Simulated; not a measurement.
Two structures of CH$_{6}$GaNS, singlet, reached by relaxing down either side of one saddle point (PBE0-D4/def2-TZVP). Energies are electronic, without zero-point energy. Program: an electronic-structure code. Basis: def2-TZVPP and def2-QZVPP. Cores are frozen in the correlated methods. Filled d shells of the heavier atoms are correlated. The def2 sets are not built for correlating such inner shells, so the correlated values are less sure here. Extrapolation: Hartree–Fock as exp(−7.88 √X), correlation as X^−2.97. First:

```xyz
10
angstrom
Ga -0.8521 -0.3106 1.3117
N -0.7009 -0.2196 -0.4922
C 0.4269 0.1702 -1.3010
S 0.8814 0.2266 2.5634
H 1.6894 0.5203 1.5315
H -2.1821 -0.7611 1.9751
H -1.5123 -0.4674 -1.0360
H 1.2822 0.4119 -0.6662
H 0.2183 1.0598 -1.9079
H 0.7493 -0.6298 -1.9782
```

Second:

Ga1  (-0.481, -0.632, 1.667)
N2  (-0.302, 0.572, -0.108)
C3  (0.454, -0.065, -1.193)
S4  (0.857, 0.239, 2.952)
H5  (0.233, 1.333, 0.306)
H6  (-1.535, -1.680, 1.212)
H7  (-1.178, 0.953, -0.453)
H8  (1.408, -0.412, -0.795)
H9  (0.647, 0.619, -2.023)
H10  (-0.101, -0.926, -1.565)
(Å)

(1) Which bonds change from the first to the second?

(2) Give the saddle point's structure and its height above each. (An estimate is asked for; the value comes from the calculation.)

No T1 diagnostic of these runs exceeds 0.016.

Results:

(1) CH₆GaNS ([CH3][NH][GaH][SH]) → CH₅N ([CH3][NH2]) + GaHS ([S][GaH]) (still joined by a long Ga–N bond); bonds formed: N2–H5; bonds broken: S4–H5; bonds weakened to dative contacts: Ga1–N2.

(2) Computed: 121.3 kJ/mol above the first and 97.5 kJ/mol above the second (CCSD(T) at an estimated basis limit (MP2 extrapolated from triple and quadruple zeta, plus CCSD(T) − MP2 in triple zeta)).
Ga1  (-0.611, -0.647, 1.472)
N2  (-0.304, 0.460, -0.120)
C3  (0.426, -0.055, -1.270)
S4  (0.688, 0.679, 2.522)
H5  (0.450, 1.030, 0.994)
H6  (-1.487, -1.923, 1.542)
H7  (-1.086, 1.034, -0.419)
H8  (1.339, -0.550, -0.925)
H9  (0.730, 0.755, -1.938)
H10  (-0.146, -0.783, -1.858)
(Å)

Labels in which every atom is bracketed show which atoms are joined, not bond orders.

For scale, one of the runs: CCSD(T)/def2-TZVPP, 236 basis functions, launched by `dft run in.yaml --threads 4 --pin off --events-out ev --progress --plain --max-ram 9574MiB`. Hardware: 4 CPU threads of an Arm Neoverse V1, shared host. Wall time 2.5 min; peak host memory 4.2 GiB.
